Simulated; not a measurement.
Es II, configuration [Rn] 5f10 7s2 (not the ground configuration).

Calculated with a radial shooting solver on a logarithmic mesh with Libxc functionals: non-relativistic Kohn-Sham, BLYP, spin-polarised, spherical densities, point nucleus; open shells are filled with parallel spins first (spin-orbit coupling, left out, can overturn this in heavy ions); relativity is left out, which matters for an element this heavy.

Energy parts (eV):
part                       energy
total                  -831310.17
kinetic                 831181.28
electron-nucleus      -1971418.67
Hartree                 322314.14
exchange-correlation    -13386.91

Orbitals (lengths in bohr, moments of r in powers of bohr; <r^-3> diverges for s and p1/2):
| orbital | occ. | eigenvalue (eV) | <r^-3> |
|---|---|---|---|
| 1s down | 1 | -117007.5 | - |
| 1s up | 1 | -117007.5 | - |
| 2s up | 1 | -20606.50 | - |
| 2s down | 1 | -20606.43 | - |
| 2p up | 3 | -19988.43 | 35390 |
| 2p down | 3 | -19988.40 | 35390 |
| 3s up | 1 | -5325.190 | - |
| 3s down | 1 | -5324.384 | - |
| 3p up | 3 | -5017.667 | 8141 |
| 3p down | 3 | -5016.924 | 8142 |
| 3d up | 5 | -4442.700 | 1494 |
| 3d down | 5 | -4442.150 | 1494 |
| 4s up | 1 | -1400.719 | - |
| 4s down | 1 | -1400.416 | - |
| 4p up | 3 | -1254.971 | 2180 |
| 4p down | 3 | -1254.647 | 2180 |
| 4d up | 5 | -982.1080 | 371.2 |
| 4d down | 5 | -981.7191 | 371.2 |
| 4f up | 7 | -600.9934 | 99.67 |
| 4f down | 7 | -600.3776 | 99.66 |
| 5s up | 1 | -315.6213 | - |
| 5s down | 1 | -313.1095 | - |
| 5p up | 3 | -256.4627 | 553.5 |
| 5p down | 3 | -253.8801 | 555.7 |
| 5d up | 5 | -151.4783 | 80.35 |
| 5d down | 5 | -148.7869 | 80.65 |
| 6s up | 1 | -50.7448 | - |
| 6s down | 1 | -49.3108 | - |
| 6p up | 3 | -34.0725 | 85.43 |
| 6p down | 3 | -32.9581 | 82.04 |
| 5f up | 7 | -27.7165 | 12.57 |
| 5f down | 3 | -25.2069 | 12.41 |
| 7s up | 1 | -9.3167 | - |
| 7s down | 1 | -9.1864 | - |

The highest occupied level is 7s down at -9.186 eV. Spin moment in Bohr magnetons: 4. Summed over all electrons, <r^2> = 85.18 bohr^2, which gives a Langevin (diamagnetic) susceptibility term of -67.5 x 10^-6 cm^3/mol. Virial ratio -V/T = 2.00016. The spin density at the nucleus is 0.166 e/bohr^3 (1s 0.002, 2s -0.343, 3s -0.712, 4s -0.027, 5s -2.369, 6s 3.342, 7s 0.272).

Timing: the run behind this needed 0.35 s of wall time on one thread (processor not recorded).
